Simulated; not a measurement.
Results of a calculation; reference values are marked as such.
Question: The mean radii <r> (bohr) of the occupied orbitals of an atom or ion are listed with their occupations. Level of theory: Dirac Kohn-Sham, LDA (Slater exchange, Perdew-Wang correlation), spin-unpolarised, spherical densities, point nucleus (a radial shooting solver on a logarithmic mesh with Libxc functionals).

orbital  occ.      <r>
1s1/2       2  0.01027
2s1/2       2  0.04223
2p1/2       2  0.03316
2p3/2       4  0.04606
3s1/2       2   0.1117
3p1/2       2   0.1038
3p3/2       4   0.1268
3d3/2       4   0.1082
3d5/2       6   0.1145
4s1/2       2   0.2400
4p1/2       2   0.2363
4p3/2       4   0.2788
4d3/2       4   0.2705
4d5/2       6   0.2820
4f5/2       6   0.2616
4f7/2       8   0.2670
5s1/2       2   0.4775
5p1/2       2   0.4877
5p3/2       4   0.5731
5d3/2       4   0.6107
5d5/2       6   0.6371
6s1/2       2   0.9943
6p1/2       2    1.073
5f5/2       6   0.7648
5f7/2       8   0.7839
6p3/2       2    1.313
6d3/2       4    1.813
7s1/2       2    2.618
6d5/2       5    1.975

Name the element and its charge. Open shells, if any, fill j = l - 1/2 first.

Answer: Z = 109, meitnerium, charge 0: Mt in [Hg] 5f14 6p4 6d9 7s2. The 1s radius gives Z: for a bare nucleus <r> = (2 gamma + 1)/(2Z) with gamma = sqrt(1 - (Z/c)^2), 0.01015 bohr for Z = 109, and screening makes it slightly larger (0.01027 here). The occupations add up to 109, and the charge is Z minus that.

The calculation behind this needed 0.35 s of wall time on one thread (processor not recorded).
